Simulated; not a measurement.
Values are calculated unless marked as measured or tabulated.
Ds, configuration [Rn] 5f14 6d9 7s1 (a chosen configuration; the ground configuration is not known). Code: a radial shooting solver on a logarithmic mesh with Libxc functionals. Model: Dirac Kohn-Sham, B86b exchange with PBE correlation, spin-unpolarised, spherical densities, point nucleus; open shells fill j = l - 1/2 first.

Radial electron density D(r) = 4 pi r^2 rho(r):

| r (bohr) | D(r) (e/bohr) |
|---|---|
| 0.000626 | 43.24 |
| 0.0007346 | 51.05 |
| 0.0008552 | 59.54 |
| 0.001004 | 69.67 |
| 0.001168 | 80.45 |
| 0.001371 | 93.00 |
| 0.001596 | 105.9 |
| 0.001873 | 120.5 |
| 0.00218 | 134.8 |
| 0.002559 | 149.8 |
| 0.002979 | 163.6 |
| 0.003496 | 176.6 |
| 0.00407 | 186.6 |
| 0.004776 | 193.9 |
| 0.00556 | 197.0 |
| 0.006524 | 195.8 |
| 0.007595 | 190.6 |
| 0.008913 | 182.2 |
| 0.01038 | 173.4 |
| 0.01218 | 166.2 |
| 0.01429 | 164.4 |
| 0.01664 | 169.8 |
| 0.01952 | 182.9 |
| 0.02273 | 199.5 |
| 0.02667 | 215.2 |
| 0.03105 | 222.1 |
| 0.03644 | 217.0 |
| 0.04242 | 202.8 |
| 0.04978 | 187.5 |
| 0.05795 | 184.0 |
| 0.068 | 196.7 |
| 0.07917 | 216.0 |
| 0.0929 | 225.1 |
| 0.1082 | 210.6 |
| 0.1269 | 179.0 |
| 0.1478 | 156.8 |
| 0.1734 | 158.4 |
| 0.2019 | 172.2 |
| 0.2369 | 170.4 |
| 0.2758 | 141.0 |
| 0.3236 | 99.47 |
| 0.3798 | 74.09 |
| 0.4421 | 69.89 |
| 0.5188 | 70.87 |
| 0.604 | 64.56 |
| 0.7088 | 50.97 |
| 0.8251 | 37.91 |
| 0.9683 | 27.64 |
| 1.127 | 20.76 |
| 1.323 | 15.22 |
| 1.54 | 11.02 |
| 1.807 | 7.594 |
| 2.104 | 5.143 |
| 2.469 | 3.239 |
| 2.874 | 1.944 |
| 3.373 | 1.026 |
| 3.927 | 0.4977 |
| 4.608 | 0.2018 |
| 5.364 | 0.07348 |
| 6.295 | 0.02110 |
| 7.329 | 0.005285 |
| 8.6 | 0.0009732 |

D(r) has 5 maxima, at r = 0.00579, 0.0315, 0.0914, 0.217, 0.502 bohr, and minima at 0.0137, 0.0557, 0.158, 0.428 bohr, inside which lie 2.22, 10.57, 30.24, 63.51 electrons.

The calculation behind this took 0.26 s (wall time) on one thread (processor not recorded).
